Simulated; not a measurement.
`CC#COC` + `[OH][Ti]([F])([Cl])[SeH]` → `C[Se][Ti]([OH])([F])[Cl]` + `C#COC`  (substitution at a C–C bond)

Calculated with an electronic-structure code (gas phase, PBE0-D4/def2-TZVP geometries, no zero-point term in ΔE). CCSD(T)/CBS adds triple-zeta CCSD(T) − MP2 to the extrapolated MP2 energy (def2 sets, frozen cores). This one scheme is used for every species. Functionals use def2-TZVPP. B3LYP here is the variant with VWN-RPA as its local correlation; programs differ in this. For Se, Ti outer-core shells are correlated without core-valence functions, which leaves a few kJ/mol of doubt a bond. Scalar relativity is left out up to krypton. Each species was taken in one conformer, which may not be the lowest.

```
             level  ΔE (kJ/mol)  difference from CCSD(T)/CBS
            PBE-D4         20.9                          6.4
         r2SCAN-D4         20.9                          6.4
           PBE0-D4         24.0                          9.5
          B3LYP-D4         18.9                          4.4
           ωB97X-V         22.2                          7.7
           ωB97M-V         20.4                          5.9
            B2PLYP         19.0                          4.5
               PBE         24.5                         10.0
            r2SCAN         21.7                          7.2
              PBE0         27.2                         12.7
             B3LYP         24.9                         10.4
     HF/def2-TZVPP         30.4                         15.9
    MP2/def2-TZVPP         13.0                         -1.5
SCS-MP2/def2-TZVPP         14.7                          0.2
   CCSD/def2-TZVPP         19.3                          4.8
CCSD(T)/def2-TZVPP         15.5                          1.0
     HF/def2-QZVPP         30.6                         16.1
    MP2/def2-QZVPP         12.5                         -2.0
SCS-MP2/def2-QZVPP         14.3                         -0.2
      HF/CBS(def2)         30.6                         16.1
     MP2/CBS(def2)         12.0                         -2.5
    CCSD/CBS(def2)         18.3                          3.8
       CCSD(T)/CBS         14.5                            0
```

Largest T1 diagnostic among the species: 0.023, so the coupled-cluster value is less sure than usual.

The D4 term adds −6.0 kJ/mol with B3LYP and −3.2 kJ/mol with PBE0; it sums over pairs of atoms, weighted by their polarisabilities, and B3LYP, whose exchange is more repulsive, gets the larger term. In def2-TZVPP, CCSD(T) changes the Hartree–Fock value by −15.0 kJ/mol (the triples alone add −3.8 kJ/mol) and MP2 changes it by −17.4 kJ/mol.

CCSD(T)/CBS has its own doubt, a few kJ/mol and more with outer-core shells, so smaller differences from it don't rank the levels.

Wall-clock times of runs on species here (7 to 11 atoms): PBE0-D4/def2-TZVPP single point (4 runs), 2 to 7.5 s each on 2 to 4 threads, plus one NVIDIA H100 GPU for one of the runs; B3LYP-D4/def2-TZVPP single point (4 runs), 3 to 12 s each on 2 to 4 threads, plus one NVIDIA H100 GPU for one of the runs; B97M-V/def2-TZVPP single point, 8.5 s on 2 threads; wB97M-V/def2-TZVPP single point (4 runs), 4.4 to 24 s each on 2 to 4 threads, plus one NVIDIA H100 GPU for one of the runs; PBE0-D4/def2-TZVP relaxation (4 runs), 17 to 59 s each on 2 to 4 threads, plus one NVIDIA H100 GPU for 2 of the runs; CCSD(T)/def2-QZVPP single point, 71 s on one NVIDIA H100 GPU, with 2 threads. They ran on AMD EPYC 7R13 or Arm Neoverse V2 (where recorded). Some hosts and some GPUs were shared with other jobs. The program was a development build.
